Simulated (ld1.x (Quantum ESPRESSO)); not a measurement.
## Which setting gave this result? (Np (Z = 93), TM semilocal)

Base potential:

ld1.x (Quantum ESPRESSO) 7.5 input, shortened:

```
&input
   title='Np', zed=93., rel=1, dft='PBE', iswitch=3,
   config='[Rn] 5f4 6d1.5 7s1.5 7p0'
 /
 &inputp
   pseudotype=1, tm=.true., lloc=3,
   nlcc=.false.
 /
4
7S  1  0   1.50   0.00  3.15  3.15  0.0
6P  2  1   6.00   0.00  2.05  2.05  0.0
6D  3  2   1.50   0.00  3.30  3.30  0.0
5F  4  3   4.00   0.00  1.15  1.15  0.0
 &test
   configts(1)='5f4 6p6 6d1.5 7s1.5 7p0'
 /
```

Cutoffs, loose and tight: the cutoffs (Ry, on a coarse ladder) from which the occupation-weighted sum of valence levels, in a spherical-Bessel basis at the reference potential, stays within 10 and 1 mRy of its value at 400 Ry. They do not see the model core or the augmentation charge, which bear on the density cutoff. Test errors are all-electron minus pseudo excitation energies from the reference, over the configurations 5f4 6p6 6d1 7s2 7p0; 5f4 6p6 6d1 7s1 7p0; 5f4 6p6 6d1 7s0 7p0; 5f4 6p6 6d0 7s0 7p0; 5f4 6p5 6d1 7s2 7p0; 5f3 6p6 6d2 7s1 7p0; 5f3 6p6 6d2 7s2 7p0; variants that change the core or the reference have their own tests.

Only the f radius is moved (1 further runs of the sweep failed or gave no value and are left out):

| f radius (bohr) | cutoff, loose | cutoff, tight | bound ghosts | largest test error (meV) |
| --- | --- | --- | --- | --- |
| 0.86 | 300 Ry | over 300 Ry | none | -62 |
| 1.02 | 160 Ry | 200 Ry | none | -62 |
| 1.2 | 140 Ry | 160 Ry | none | -62 |
| 1.3 | 120 Ry | 140 Ry | none | -62 |
| 1.44 | 110 Ry | 140 Ry | none | -62 |
| 1.76 | 90 Ry | 100 Ry | none | -62 |

**Question.** One more run gave cutoff, loose: 100 Ry; cutoff, tight: 120 Ry; bound ghosts: none; largest test error (meV): -62. Which value of the f radius was used?

**Answer.** 1.56 bohr. The loose cutoff moves one way along this sweep, from 300 Ry at 0.86 to 90 Ry at 1.76 bohr, which places the run between 1.44 and 1.76 bohr.

Cost: 8 timed runs behind this took 2.5 to 4.8 s of wall time each (median 2.7 s), on one thread (processor not recorded).
